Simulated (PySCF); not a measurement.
Species: C7H7NO.
Atom-mapped SMILES: `[CH2:1]=[N:2][c:3]1[cH:4][cH:5][cH:6][cH:7][c:8]1[OH:9]` (hydrogens: H10, H11 on C1; H12 on C4; H13 on C5; H14 on C6; H15 on C7; H16 on O9)

Structure used (GFN2-xTB), in Å, numbered top down from 1:
```
atom  x, y, z in Å
C1     2.7601   -0.3154   -0.4142
N2     1.7909    0.4876   -0.3587
C3     0.4719    0.1155   -0.1241
C4    -0.0683   -1.1620   -0.2605
C5    -1.4116   -1.3762   -0.0288
C6    -2.2311   -0.3206    0.3456
C7    -1.7193    0.9562    0.4735
C8    -0.3707    1.1871    0.2320
O9     0.1415    2.4275    0.3488
H10    3.7379    0.0935   -0.6245
H11    2.7011   -1.3939   -0.2585
H12    0.5643   -1.9813   -0.5687
H13   -1.8250   -2.3670   -0.1422
H14   -3.2803   -0.4955    0.5305
H15   -2.3465    1.7884    0.7515
H16    1.0775    2.3651    0.0870
```

The calculation used TDDFT wB97X-D/def2-SVPD, vertical, gas phase, core orbitals frozen in the response in PySCF 2.14.0, density-fitted response routines.

| state | λ (nm) | E (eV) | f | \|μ\| (D) | main configurations (H = HOMO, L = LUMO) |
| --- | --- | --- | --- | --- | --- |
| S1 | 293.2 | 4.23 | 0.153 | 3.09 | H→L (81%), H-2→L (13%) |
| S2 | 265.0 | 4.68 | 0.018 | 1.02 | H-2→L (55%), H-1→L (24%), H→L (10%) |
| S3 | 235.2 | 5.27 | 0.138 | 2.63 | H-1→L (58%), H-2→L (25%), H→L+1 (10%) |
| S4 | 204.8 | 6.05 | 0.194 | 2.91 | H→L+1 (69%), H-1→L (14%) |
| S5 | 194.2 | 6.38 | 0.162 | 2.59 | H-1→L+1 (40%), H→L+3 (38%), H→L+1 (10%) |
| S6 | 183.7 | 6.75 | 0.024 | 0.96 | H→L+2 (56%), H→L+5 (24%) |
| S7 | 175.2 | 7.08 | 0.068 | 1.59 | H→L+4 (47%), H→L+3 (29%), H-1→L+1 (10%) |
| S8 | 174.1 | 7.12 | 0.217 | 2.83 | H→L+4 (32%), H-1→L+1 (29%), H→L+3 (22%) |

Triplets, Tamm–Dancoff:

| state | E (eV) | λ (nm) | main configurations (H = HOMO, L = LUMO) |
| --- | --- | --- | --- |
| T1 | 3.15 | 393.0 | H→L (75%), H-1→L (17%) |
| T2 | 3.97 | 312.5 | H-1→L (56%), H→L (18%), H→L+1 (9%) |
| T3 | 4.13 | 300.1 | H-2→L (84%) |

The lowest singlet comes at 293 nm (408 kJ/mol) in the ultraviolet; it is strong; its leading configuration is HOMO→LUMO (81%). The strongest level in the table is S8 at 7.12 eV (174 nm, f = 0.217). It is the last of those listed, so stronger ones may follow. Löwdin shares by element: HOMO carbon 46% or more, oxygen 18% (atoms not listed hold the other 36%); LUMO carbon 45% or more, nitrogen 20% (atoms not listed hold the other 35%). Orbital energies (eV): HOMO-3 -11.62, HOMO-2 -9.95, HOMO-1 -9.01, HOMO -8.16, LUMO 0.08, LUMO+1 1.79, LUMO+2 2.36. The listed states span 2.89 eV, and the widest gap between neighbours is 0.78 eV (S3 to S4). The oscillator strengths of these states sum to 0.975; summed over the whole spectrum of an exact calculation they would give the number of electrons, 64 (Thomas–Reiche–Kuhn). Singlets were solved by full linear response, triplets in the Tamm–Dancoff approximation.

One conformer stands for the species.

Timing: the TDDFT wB97X-D/def2-SVPD run behind this (16 atoms in its input) needed 1.8 min on one thread (processor not recorded).
